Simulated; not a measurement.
Born–Oppenheimer molecular dynamics of Cl2FH3Si (7 atoms, charge 0, multiplicity 1). It starts at the highest image of a converged band. Of that band: Neighbouring images differ by up to 1.2 eV, so the band resolves the path poorly. A vibrational analysis at the climbing image gives one clearly imaginary mode, 1052i cm⁻¹: a first-order saddle point.

Computed with RKS PBE0-D4/def2-SVP.

| Property | Result |
| --- | --- |
| ensemble | NVE (velocity Verlet) |
| time step | 0.5 fs |
| steps asked | 200 |
| starting velocities drawn for | 100 K |
| seed | 5719 |

First frame:

```xyz
7
Properties=species:S:1:pos:R:3
Si -0.363 0.081 -0.118
F 1.363 0.592 -0.713
Cl -0.513 -1.540 -1.355
Cl -1.753 -0.259 1.406
H -0.869 1.361 -0.643
H 1.361 0.070 0.363
H 0.775 -0.306 1.060
```

How far do the bonds stretch over the last three quarters of this one trajectory? (Pairs bonded in most of those frames.)


```json
{"bond": "Si1–Cl3", "mean (Å)": "2.075", "spread (Å)": "0.016", "shortest": "2.05", "longest": "2.10"}
{"bond": "Si1–Cl4", "mean (Å)": "2.067", "spread (Å)": "0.057", "shortest": "2.00", "longest": "2.15"}
{"bond": "Si1–H5", "mean (Å)": "1.480", "spread (Å)": "0.006", "shortest": "1.47", "longest": "1.49"}
{"bond": "Si1–H7", "mean (Å)": "1.484", "spread (Å)": "0.015", "shortest": "1.46", "longest": "1.52"}
{"bond": "F2–H6", "mean (Å)": "0.926", "spread (Å)": "0.030", "shortest": "0.88", "longest": "0.97"}
```

Mean temperature of the second half: 1707 K. The conserved energy stayed within 0.18 meV per atom of its start (net change 0.082 meV per atom), so the integration is sound. The system heated up, since it started high on the potential surface and ran downhill. A run of 0.1 ps of so small a system gives no equilibrium averages. The orbitals stay closed-shell, which can raise the energy where a bond breaks towards radicals; this wasn't checked here.

The run took 2.1 min on 2 threads of AMD EPYC 9R45 96-Core Processor (Zen 5), on a shared host, peak memory 0.21 GiB.
